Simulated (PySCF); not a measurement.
Isomers of C6H11PSe, one conformer each; single-point electronic energies without zero-point terms and without any empirical dispersion term.

Computed with PySCF at PBE0/pcSseg-1, non-relativistic, each on one gas-phase PBE0-D3(BJ)/def2-SVP geometry that isn't relaxed in the solvent. The solvent is an IEF-PCM continuum (van der Waals radii × 1.2). The model holds no explicit solvent molecules, cavitation or dispersion. Spin–orbit coupling is left out although an atom past zinc is present.

```json
{"isomer": "`C1C[P@]2(=[Se])CC[C@H]1C2`", "relative energy, gas (kcal/mol)": "0.0", "dipole (D)": "5.18"}
{"isomer": "`CCC1=CC[P@@H](=[Se])C1`", "relative energy, gas (kcal/mol)": "18.3", "dipole (D)": "4.95"}
{"isomer": "`C#CC[P@@](C)(=[Se])CC`", "relative energy, gas (kcal/mol)": "46.1", "dipole (D)": "4.42"}
{"isomer": "`C#CC[P@H](=[Se])CCC`", "relative energy, gas (kcal/mol)": "55.7", "dipole (D)": "4.16"}
```

Question: How do the relative energies look in chloroform (ε = 4.711)?

Answer: 
```
                     isomer  relative energy, solvent (kcal/mol)  E(solvent) − E(gas) (kcal/mol)  dipole in solvent (D)
`C1C[P@]2(=[Se])CC[C@H]1C2`                                  0.0                            -6.1                   6.84
   `CCC1=CC[P@@H](=[Se])C1`                                 18.5                            -5.9                   6.35
    `C#CC[P@@](C)(=[Se])CC`                                 45.4                            -6.9                   5.78
      `C#CC[P@H](=[Se])CCC`                                 55.2                            -6.5                   5.41
```

The order is unchanged. Conformers: `[CH3:1][CH2:2][C:3]1=[CH:4][CH2:5][P@@H:6](=[Se:7])[CH2:8]1` with C1–C2–C3–C4 -119°, C3–C4–C5–P6 17°, C4–C5–P6–Se7 -152°, C5–P6–C8–C3 23°, C2–C3–C8–P6 163°; `[CH:1]#[C:2][CH2:3][P@@:4]([CH3:5])(=[Se:6])[CH2:7][CH3:8]` with C2–C3–P4–C5 55°, C3–P4–C7–C8 178°; `[CH:1]#[C:2][CH2:3][P@H:4](=[Se:5])[CH2:6][CH2:7][CH3:8]` with C2–C3–P4–Se5 180°, C3–P4–C6–C7 67°, P4–C6–C7–C8 174°. `C#CC[P@@](C)(=[Se])CC` gains most from the continuum, while `C1C[P@]2(=[Se])CC[C@H]1C2` has the largest gas-phase dipole. The gains span 1.0 kcal/mol, the gas-phase energies 55.7 kcal/mol.

Timing: 8 timed runs behind this (PBE0/pcSseg-1 NMR shielding; inputs of 19 atoms) needed 34 to 54 s of wall time each (median 43 s), on one thread of Arm Neoverse V1 or Arm Neoverse V2. The hosts were shared with other jobs, which can slow a run.
